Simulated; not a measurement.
All-electron atom: the radium ion Ra3+ in [Hg] 6p5 (the NIST ground configuration).

All-electron calculation, Dirac Kohn-Sham, PBE, spin-unpolarised, spherical densities, finite nucleus; open shells fill j = l - 1/2 first; Fermi nuclear charge, rms radius 5.7211 fm. Program: a radial shooting solver on a logarithmic mesh with Libxc functionals.

Energy parts (hartree):
part                       energy
total                 -25036.9705
kinetic                29958.0728
electron-nucleus      -63927.9464
Hartree                 9373.7282
exchange-correlation    -440.8251

Orbitals (lengths in bohr, moments of r in powers of bohr):
orbital  occ.  eigenvalue (hartree)      <r^2>       <r^4>
1s1/2       2             -3819.158  0.0002965   2.478e-07
2s1/2       2             -701.9440   0.004399  0.00003437
2p1/2       2             -676.4091   0.003056  0.00001988
2p3/2       4             -563.4062   0.004227  0.00003509
3s1/2       2             -174.7607    0.02844    0.001227
3p1/2       2             -163.0541    0.02565    0.001048
3p3/2       4             -137.3323    0.03185    0.001588
3d3/2       4             -118.3005    0.02404    0.001019
3d5/2       6             -112.9657    0.02571    0.001150
4s1/2       2             -43.53689     0.1335     0.02562
4p1/2       2             -38.31538     0.1340     0.02641
4p3/2       4             -31.76738     0.1628     0.03881
4d3/2       4             -23.31328     0.1647     0.04216
4d5/2       6             -22.09666     0.1741     0.04704
4f5/2       6             -11.03172     0.1748     0.05614
4f7/2       8             -10.72921     0.1798     0.05932
5s1/2       2              -9.74833     0.6001      0.5083
5p1/2       2              -7.80360     0.6626      0.6323
5p3/2       4              -6.36670     0.8094      0.9454
5d3/2       4              -3.53534      1.087       1.820
5d5/2       6              -3.33065      1.156       2.063
6s1/2       2              -2.12729      3.038       13.17
6p1/2       2              -1.59529      3.835       21.42
6p3/2       3              -1.36679      4.742       32.64
7s1/2       0              -0.72190      14.26       279.9
5f5/2       0              -0.67840      4.365       38.80
5f7/2       0              -0.66436      4.563       42.24

The highest occupied level is 6p3/2 at -37.192 eV. The electron density at the nucleus is 4.434e+06 e/bohr^3. The density falls to 0.001 e/bohr^3 at r = 3.73 bohr.

The run behind this needed 0.2 s (wall time) on one thread (processor not recorded).
